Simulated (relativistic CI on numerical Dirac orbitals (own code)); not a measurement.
## Calculated levels, Lr XCIV

Calculated at this level of theory: Dirac-Coulomb-Breit CI, separate exchange-only KLI orbitals for each configuration, QED by a radiative potential, unscaled Slater integrals (own radial code, finite nucleus).

Configurations in the expansion (outside the closed core 1s2): 2s2.2p6, 2s2.2p5.3s, 2s2.2p5.3p, 2s2.2p5.3d, 2s.2p6.3s, 2s.2p6.3p, 2s2.2p5.4s, 2s.2p6.3d, 2s2.2p5.4p, 2s2.2p5.4d, 2s2.2p5.4f, 2s2.2p4.3s2, 2s2.2p4.3s.3p, 2s2.2p5.5s, 2s2.2p4.3s.3d, 2s2.2p5.5p, 2s2.2p4.3p2, 2s2.2p5.5d, 2s2.2p5.5f, 2s2.2p5.5g, 2s2.2p4.3p.3d, 2s.2p6.4s, 2s.2p5.3s2, 2s2.2p4.3d2, 2s.2p6.4p, 2s.2p6.4d, 2s.2p5.3s.3p, 2s.2p6.4f, 2s.2p5.3s.3d, 2s.2p5.3p2, 2s.2p5.3p.3d, 2s.2p6.5s, 2s.2p6.5p, 2s.2p6.5d, 2s.2p6.5f, 2s.2p6.5g. Levels of other configurations are missing.

```tsv
No.	Configuration	Term	J	E (eV)	%	Next component (%)	Lifetime (s)	jj configuration (%)
1	2s2.2p6	1S	0	0.0	100			closed (100)
2	2s2.2p5.3s	3P°	2	15845.4	100		1.04e-11	2p3/2^3 3s (100)
3	2s2.2p5.3s	1P°	1	15860.0	67	33 3P°	1.13e-15	2p3/2^3 3s (100)
4	2s2.2p5.3p	3D	2	16104.2	50	33 1D	1.50e-13	2p3/2^3 3p1/2 (100)
5	2s2.2p5.3p	3P	1	16105.2	50	30 3S	7.87e-13	2p3/2^3 3p1/2 (100)
6	2s2.2p5.3p	3D	3	18064.5	100		1.91e-14	2p3/2^3 3p3/2 (100)
7	2s2.2p5.3p	1P	1	18066.4	56	37 3S	1.93e-14	2p3/2^3 3p3/2 (100)
8	2s2.2p5.3p	3P	2	18086.9	67	33 1D	1.64e-14	2p3/2^3 3p3/2 (100)
9	2s2.2p5.3p	1S	0	18180.6	65	35 3P	1.63e-14	2p3/2^3 3p3/2 (100)
10	2s2.2p5.3d	3P°	0	18309.4	100		2.68e-14	2p3/2^3 3d3/2 (100)
11	2s2.2p5.3d	3F°	3	18316.8	53	40 1F°	2.65e-14	2p3/2^3 3d3/2 (100)
12	2s2.2p5.3d	3P°	1	18322.5	58	37 3D°	1.19e-15	2p3/2^3 3d3/2 (100)
13	2s2.2p5.3d	3D°	2	18334.0	54	19 1D°	2.59e-14	2p3/2^3 3d3/2 (100)
14	2s2.2p5.3d	3F°	4	18706.5	100		8.14e-13	2p3/2^3 3d5/2 (100)
15	2s2.2p5.3d	1D°	2	18720.0	47	42 3P°	3.03e-13	2p3/2^3 3d5/2 (100)
16	2s2.2p5.3d	3D°	3	18734.4	71	27 1F°	7.74e-13	2p3/2^3 3d5/2 (100)
17	2s2.2p5.3d	1P°	1	18773.9	62	25 3P°	9.00e-17	2p3/2^3 3d5/2 (100)
18	2s2.2p5.3s	3P°	0	22801.7	100		3.07e-13	2p1/2 2p3/2^4 3s (100)
19	2s2.2p5.3s	3P°	1	22804.0	67	33 1P°	4.65e-15	2p1/2 2p3/2^4 3s (100)
20	2s2.2p5.3p	3D	1	23043.7	74	22 1P	3.21e-13	2p1/2 2p3/2^4 3p1/2 (100)
21	2s2.2p5.3p	3P	0	23138.8	65	35 1S	1.20e-13	2p1/2 2p3/2^4 3p1/2 (99)
22	2s2.2p5.4s	3P°	2	23499.2	100		2.45e-15	2p3/2^3 4s (100)
23	2s2.2p5.4s	1P°	1	23503.8	67	33 3P°	1.27e-15	2p3/2^3 4s (100)
24	2s2.2p5.4p	3P	1	23601.4	46	28 3S	1.48e-15	2p3/2^3 4p1/2 (93)
25	2s2.2p5.4p	3D	2	23603.4	50	33 1D	2.05e-15	2p3/2^3 4p1/2 (100)
26	2s.2p6.3s	3S	1	23638.0	92	4 2s2.2p5.4p 3P	1.96e-15	2s 3s (92)
27	2s.2p6.3s	1S	0	23703.1	99		1.51e-15	2s 3s (99)
28	2s.2p6.3p	3P°	1	23895.6	67	33 1P°	3.47e-16	2s 3p1/2 (100)
29	2s.2p6.3p	3P°	0	23899.8	100		1.42e-15	2s 3p1/2 (100)
30	2s2.2p5.4p	3D	3	24406.2	100		6.38e-15	2p3/2^3 4p3/2 (100)
31	2s2.2p5.4p	1P	1	24407.5	56	37 3S	6.71e-15	2p3/2^3 4p3/2 (100)
32	2s2.2p5.4p	3P	2	24414.7	67	33 1D	6.33e-15	2p3/2^3 4p3/2 (100)
33	2s2.2p5.4p	1S	0	24447.5	66	34 3P	5.98e-15	2p3/2^3 4p3/2 (100)
34	2s2.2p5.4d	3P°	0	24499.2	100		2.22e-15	2p3/2^3 4d3/2 (100)
35	2s2.2p5.4d	3F°	3	24501.5	53	40 1F°	2.16e-15	2p3/2^3 4d3/2 (100)
36	2s2.2p5.4d	3P°	1	24503.7	57	38 3D°	1.39e-15	2p3/2^3 4d3/2 (100)
37	2s2.2p5.4d	3D°	2	24507.8	54	19 1D°	2.18e-15	2p3/2^3 4d3/2 (100)
38	2s2.2p5.4d	3F°	4	24670.1	100		1.84e-15	2p3/2^3 4d5/2 (100)
39	2s2.2p5.4d	1D°	2	24675.1	47	42 3P°	1.84e-15	2p3/2^3 4d5/2 (100)
40	2s2.2p5.4d	3D°	3	24680.6	71	27 1F°	1.85e-15	2p3/2^3 4d5/2 (100)
41	2s2.2p5.4d	1P°	1	24693.9	62	26 3P°	2.45e-16	2p3/2^3 4d5/2 (100)
42	2s2.2p5.4f	3G	4	24717.8	53	43 1G	8.59e-16	2p3/2^3 4f5/2 (100)
43	2s2.2p5.4f	3D	1	24718.1	100		8.73e-16	2p3/2^3 4f5/2 (100)
44	2s2.2p5.4f	3F	2	24721.8	50	42 3D	8.60e-16	2p3/2^3 4f5/2 (100)
45	2s2.2p5.4f	3F	3	24723.5	50	23 1F	8.59e-16	2p3/2^3 4f5/2 (100)
```

Energies count from the lowest computed level; ° marks odd parity; lifetimes are radiative, by E1, M1, E2, M2 decay to levels of this space only. Filled j subshells are mostly left out of the jj labels.

The mean weight of the leading LS term, summed over parents, in these 45 levels is 71 %, and that of the leading jj configuration (from the same eigenvectors) 100 %, so jj coupling describes them better and the LS labels are nominal.

At this charge energies of transitions that change n are usually good to better than 1 %, and those within a shell (Δn = 0) to a few per cent.

LS names give the leading component of a level, which can be under half, so a name can repeat, a term be missing and a line seem to break the LS rules.

Time and hardware: the calculation behind this took 2.4 s of wall time on one thread (processor not recorded).
